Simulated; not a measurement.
The gradient vanishes at this geometry of C2H8Al2.

```xyz
12

Al     0.6613    -0.6698    -0.3682
C     -0.7933     0.4799     0.2923
C     -2.2172    -0.0596     0.1702
Al     3.1672     0.0956    -0.2384
H      0.2651    -2.0913    -0.9892
H     -0.7030     1.4459    -0.2250
H     -0.5635     0.7235     1.3396
H     -2.3403    -0.9988     0.7160
H     -2.4818    -0.2664    -0.8702
H     -2.9614     0.6421     0.5606
H      4.3737    -0.8090    -0.7636
H      3.5932     1.5079     0.3758
```
Charge 0, spin multiplicity 1.

Q: Minimum or saddle, according to PBE0/def2-TZVP, restricted?

A: First-order saddle, 100i cm⁻¹. Vibrational wavenumbers (cm⁻¹): 100i, 27, 84, 171, 211, 321 (the lowest ones). The lowest imaginary mode moves mainly H11, H12. Stepping along it and relaxing lowers the energy by 5.51 kJ/mol: the bonds are kept (that point against this one: another conformation, C–Al–Al–H torsions 90/91° against 0/180°), and the point group is then Cs (minimum). Another start of this set ends 76.9 kJ/mol lower than the final point ([CH3][AlH][CH2][AlH2]; C1).
